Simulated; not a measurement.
Born–Oppenheimer molecular dynamics of BF2H3O (7 atoms, charge 0, multiplicity 1). It starts at the highest image of a converged band. Of that band: Neighbouring images differ by up to 1.3 eV, so the band resolves the path poorly. A vibrational analysis at the climbing image gives one clearly imaginary mode, 1386i cm⁻¹: a first-order saddle point.

Theory: RKS PBE0-D4/cc-pVDZ.

| Item | Value |
| --- | --- |
| ensemble | NVE (velocity Verlet) |
| time step | 0.5 fs |
| steps asked | 200 |
| starting velocities drawn for | 300 K |
| seed | 9116 |

First frame:

```xyz
7
Properties=species:S:1:pos:R:3
B 0.011 0.232 0.124
O 0.020 -0.095 1.631
H -0.878 -0.360 1.884
F 1.137 -0.155 -0.501
F -1.183 -0.044 -0.454
H 0.084 1.601 0.358
H 0.020 1.102 1.284
```

Problem. What does the run give?

Solution. The run went to its last step.

```json
{
 "steps done": "200",
 "time covered": "100 fs",
 "mean temperature over the second half": "873 K",
 "spread of the potential energy over the second half": "13.9 meV per atom",
 "mean potential energy of the second half above the start": "-52.9 meV per atom"
}
```

The conserved energy stayed within 0.28 meV per atom of its start (net change -0.14 meV per atom), so the integration is sound. The kinetic energy rose, since the run started high on the potential surface and went downhill. It ends in pieces (BF2H + H2O), so much of that is their flight and rotation, not heat. A run of 0.1 ps of so small a system gives no equilibrium averages. The orbitals stay closed-shell, which can raise the energy where a bond breaks towards radicals; this wasn't checked here.

Problem. What happens to the structure?

Solution. Between its relaxed ends the band would form B1–H6, O2–H7 and break H6–H7. These pairs go: B1–H6 1.39 → 1.21 Å, O2–H7 1.25 → 0.95 Å, H6–H7 1.05 → 3.98 Å. In the last frame they stand as after the step (other bonds may differ from the relaxed reactants and products). Also parted: B1–O2 1.54 → 3.71 Å. It ends as BF2H + H2O. Pairs count as bonded within 1.25 times the sum of covalent radii (0.12 Å more for H–H). This is one draw of velocities; another would differ in detail.

Problem. How do temperature and energy run in time?

Solution. 
| time (fs) | T (K) | potential energy less start (eV) | conserved less start (meV/atom) |
| --- | --- | --- | --- |
| 0 | 300 | 0.000 | 0.00 |
| 8 | 251 | 0.032 | 0.10 |
| 16 | 1282 | -0.636 | -0.11 |
| 24 | 1612 | -0.848 | -0.03 |
| 32 | 1188 | -0.573 | 0.11 |
| 40 | 1164 | -0.558 | 0.06 |
| 48 | 1197 | -0.580 | -0.09 |
| 56 | 1156 | -0.554 | -0.12 |
| 64 | 882 | -0.376 | 0.08 |
| 72 | 821 | -0.335 | 0.22 |
| 80 | 643 | -0.220 | 0.20 |
| 88 | 778 | -0.309 | 0.00 |
| 96 | 836 | -0.348 | -0.17 |

Time of the run: 5.6 min on 1 thread of Arm Neoverse V2, with other jobs on the host, peak memory 0.12 GiB.
